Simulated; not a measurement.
Values are calculated unless marked as measured or tabulated.
All-electron atom: Pb+ in [Xe] 4f14 5d9 6s2 6p2 (not the ground configuration). Code: a radial shooting solver on a logarithmic mesh with Libxc functionals. Model: Dirac Kohn-Sham, Wu-Cohen GGA, spin-unpolarised, spherical densities, finite nucleus; open shells fill j = l - 1/2 first; Fermi nuclear charge, rms radius 5.5012 fm.

Normalised radial functions P(r) = r R(r) (large component), r in bohr:

| r | 5p1/2 | 5p3/2 | 6s1/2 |
|---|---|---|---|
| 0.001533 | 0.0187 | 0.0038 | 0.0468 |
| 0.002439 | 0.0309 | 0.0089 | 0.0619 |
| 0.003848 | 0.0519 | 0.0201 | 0.0767 |
| 0.00612 | 0.0893 | 0.0442 | 0.0855 |
| 0.009655 | 0.1500 | 0.0906 | 0.0761 |
| 0.01536 | 0.2383 | 0.1710 | 0.0317 |
| 0.02423 | 0.3223 | 0.2714 | -0.0502 |
| 0.03853 | 0.3029 | 0.3149 | -0.1266 |
| 0.06079 | 0.0349 | 0.1388 | -0.0827 |
| 0.09669 | -0.3957 | -0.2853 | 0.1156 |
| 0.1525 | -0.3243 | -0.3953 | 0.1537 |
| 0.2426 | 0.4886 | 0.3131 | -0.1803 |
| 0.3828 | 0.4558 | 0.5666 | -0.1489 |
| 0.6088 | -0.8494 | -0.5860 | 0.3685 |
| 0.9605 | -1.1610 | -1.1730 | 0.0878 |
| 1.528 | -0.4170 | -0.5386 | -0.6784 |
| 2.41 | -0.0454 | -0.0795 | -0.6904 |
| 3.833 | -0.0009 | -0.0026 | -0.2354 |
| 6.048 | 0.0000 | 0.0000 | -0.0254 |
| 9.619 | 0.0000 | 0.0000 | -0.0005 |

5p1/2: eigenvalue -114.49 eV, 3 radial nodes at r = 0.0632, 0.187, 0.457 bohr, <r> = 0.909 bohr, 90 % of the charge inside 1.31 bohr. 5p3/2: eigenvalue -91.858 eV, 3 radial nodes at r = 0.0719, 0.205, 0.498 bohr, <r> = 0.999 bohr, 90 % of the charge inside 1.44 bohr. 6s1/2: eigenvalue -20.897 eV, 5 radial nodes at r = 0.0187, 0.0754, 0.194, 0.437, 1.01 bohr, <r> = 2.18 bohr, 90 % of the charge inside 3.16 bohr.

Cost: the run behind this took 0.2 s of wall time on one thread (processor not recorded).
